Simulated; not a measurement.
Values are calculated unless marked as measured or tabulated.
Q: These are the eigenvalues of the occupied orbitals of an atom or ion with whole-number occupations (hartree). Code: a radial shooting solver on a logarithmic mesh with Libxc functionals. Model: Dirac Kohn-Sham, LDA (Slater exchange, Perdew-Wang correlation), spin-unpolarised, spherical densities, finite nucleus; Fermi nuclear charge, rms radius of each element as measured or else 0.836 A^(1/3) + 0.57 fm.

orbital  eigenvalue
1s1/2     -3612.330
2s1/2     -657.7531
2p1/2     -633.4252
2p3/2     -532.4539
3s1/2     -161.7171
3p1/2     -150.5644
3p3/2     -127.7324
3d3/2     -109.4154
3d5/2     -104.6306
4s1/2     -38.95616
4p1/2     -34.02524
4p3/2     -28.27651
4d3/2     -20.24193
4d5/2     -19.17049
4f5/2      -8.67030
4f7/2      -8.41132
5s1/2      -7.95988
5p1/2      -6.16416
5p3/2      -4.95221
5d3/2      -2.37136
5d5/2      -2.20734
6s1/2      -1.35478
6p1/2      -0.91068
6p3/2      -0.75104
6f5/2      -0.07713

Which element is it, and in what charge state? The configuration may be excited. Open shells, if any, fill j = l - 1/2 first.

A: Z = 86, radon, charge +1: Rn+ in [Hg] 6p4 6f1. The list shows which subshells hold electrons but not how many an open one holds; the 1s level, -3612.3 hartree, gives Z - s = 85.0 by -(Z - s)^2/2, which with screening and relativity narrows Z to a few neighbours, and the depths of the outer levels then fix element, charge and occupations together.

Cost: the run behind this took 0.28 s of wall time on one thread (processor not recorded).
